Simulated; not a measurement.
Reactions of H6NSbSi (`N[SiH2][SbH2]`).

Computed with an electronic-structure code on PBE0-D4/def2-TZVP structures; ΔE is electronic, products minus reactants. CCSD(T)/CBS is the MP2 limit (def2-TZVPP, def2-QZVPP) plus CCSD(T) − MP2 in def2-TZVPP, frozen cores. This one scheme is used for every species. def2 core potentials past Kr. For Sb, Se, Te outer-core shells are correlated without core-valence functions, which leaves a few kJ/mol of doubt a bond. Scalar relativity is left out up to krypton. Each species was taken in one conformer, which may not be the lowest.

(1) Order these by ΔE at CCSD(T)/CBS, lowest first. (Estimate.)
A. `N[SiH2][SbH2]` + `SS` → `N[SiH2]SS` + `[SbH3]`
B. `N[SiH2][SbH2]` + `C[SeH]` → `N[SiH2]C[SeH]` + `[SbH3]`
C. `N[SiH2][SbH2]` + `CNC` → `C[N](C)[SbH2]` + `N[SiH3]`
D. `N[SiH2][SbH2]` + CH₃OH → `CO[SiH2]N` + `[SbH3]`
E. `N[SiH2][SbH2]` + H₂Te → `[SbH2][TeH]` + `N[SiH3]`
F. `N[SiH2][SbH2]` + `B[TeH]` → `B[Te][SiH2]N` + `[SbH3]`
G. `N[SiH2][SbH2]` + CH₃SH → `SC[SiH2][SbH2]` + NH₃

Largest T1 diagnostic: 0.015, for `B[TeH]`.

## Answers

(1) D (-18.8 kcal/mol), E (-12.0 kcal/mol), A (-9.9 kcal/mol), F (-7.1 kcal/mol), B (+5.5 kcal/mol), G (+9.0 kcal/mol), C (+14.4 kcal/mol).

Wall-clock times of runs on species here (3 to 12 atoms): PBE0-D4/def2-TZVPP single point (18 runs), 0.25 to 4.6 s each; PBE0-D4/def2-TZVP vibrational analysis (15 runs), 1.5 s to 2.8 min each. They ran on 2 to 4 threads of various AMD EPYC, Arm Neoverse and Intel Xeon processors (where recorded). Some hosts were shared with other jobs. The program was a development build.
